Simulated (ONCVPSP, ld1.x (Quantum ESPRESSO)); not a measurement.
Pseudopotentials across the periodic table

Generated with ld1.x 7.5 (TM, RRKJ, ultrasoft, PAW), atompaw 4.2 or ONCVPSP 4.0.1. The cutoff is in Ry: for ld1.x and atompaw files where the sum of valence levels is converged to 10 mRy in a Bessel basis, for ONCV files where the hardest occupied wave has 1 mHa per electron of residual kinetic energy. The error is the largest all-electron minus pseudo excitation energy over each file’s own test configurations (ionisations up to +4, promotions, holes and added fractions of an electron), all of which were solved. The labels leave out finer settings (local radius, basis sizes, second energies), which also bear on the numbers. Spin-polarised tests are not counted. The rows are a selection from randomly drawn settings: files with unsolved tests, undetermined cutoffs or missed reference levels are left out.

A true bound ghost makes a file unfit for plane-wave use even where its test errors are small: the radial tests pick states by their node count and pass the ghost by.

```tsv
element	potential	cutoff (Ry)	largest error (meV)	bound ghosts
F	RRKJ, LDA (PZ), scalar-relativistic, rc 0.80/1.10/1.15 (spd), local s, core correction yes, reference 2s2 2p3.5	140	+180	none
Cl	ONCV, revPBE, fully relativistic, rc 0.75/0.70/0.60 (spd), local smoothed, core correction yes, reference 2s2 2p6 3s1.75 3p5.25, qcut 20.6/15.8/14.5, projectors 2/2/2	251	+8.7	none
As	ultrasoft, LDA (PZ), fully relativistic, rc 1.40/2.50/1.80 (spd), local smoothed, core correction yes, reference 4s2 4p3	21	-111	s
Ba	ONCV, BLYP, scalar-relativistic, rc 2.55/2.60/2.25 (spd), local smoothed, core correction no, reference 5s2 5p6 6s2, qcut 4.4/6.5/5, projectors 2/3/2	25	+8.7	none
Re	TM, PBE, fully relativistic, rc 1.85/2.75/2.15 (spd), local s, core correction yes, reference 5d5 6s1 6p0	35	-708	none
Pu	ONCV, PBE, fully relativistic, rc 2.20/2.00/2.10/1.40 (spdf), local smoothed, core correction yes, reference 5f6 6s2 6p6 7s1, qcut 5.2/4.5/5/13.3, projectors 2/1/3/3	122	+27	d5/2, d3/2
```

Q: Fill in the row for Ru: RRKJ, PBEsol, scalar-relativistic, rc 2.20/2.55/1.30 (spd), local s, core correction no, reference 4d6 5s0 5p0.

A: cutoff 80 Ry, largest error -153 meV, bound ghosts: none.

Q: Fill in the row for Tb: TM, PBE, scalar-relativistic, rc 3.15/3.20/2.70 (spd), local s, core correction no, reference 5d1 6s2 6p0.

A: cutoff 15 Ry, largest error +184 meV, bound ghosts: none.

Run times: 8 timed runs behind this took 1.7 to 14 s of wall time each (median 3.5 s), on one thread (processor not recorded).
